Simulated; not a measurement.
Values are calculated unless marked as measured or tabulated.
Eu38+, configuration [Ar] 3d7.

Code: a radial shooting solver on a logarithmic mesh with Libxc functionals. Model: scalar-relativistic Kohn-Sham, PBE, spin-polarised, spherical densities, finite nucleus; open shells are filled with parallel spins first (spin-orbit coupling, left out, can overturn this in heavy ions); Fermi nuclear charge, rms radius 5.1115 fm.

Energy parts (hartree):
part                       energy
total                  -9844.9217
kinetic                10607.4283
electron-nucleus      -22167.6222
Hartree                 1893.2976
exchange-correlation    -178.0254

Orbitals (lengths in bohr, moments of r in powers of bohr):
orbital	occ.	eigenvalue (hartree)	<r>
1s up	1	-1844.665	0.02232
1s down	1	-1844.661	0.02232
2s up	1	-357.7853	0.09477
2s down	1	-357.3802	0.09470
2p up	3	-326.2620	0.08353
2p down	3	-325.9495	0.08345
3s up	1	-123.9572	0.2405
3s down	1	-123.5124	0.2408
3p up	3	-114.1606	0.2368
3p down	3	-113.7051	0.2372
3d up	5	-102.0504	0.2122
3d down	2	-101.4841	0.2127

The highest occupied level is 3d down at -2761.5 eV. For comparison, the ionisation energy in NIST's Atomic Spectra Database is 2807 eV (theoretical). In exact Kohn-Sham theory the highest level is minus the ionisation energy, but local and semilocal functionals leave it too shallow, through self-interaction and a potential that decays too fast; potentials with the right tail come closer.

The run behind this took 0.11 s of wall time on one thread (processor not recorded).
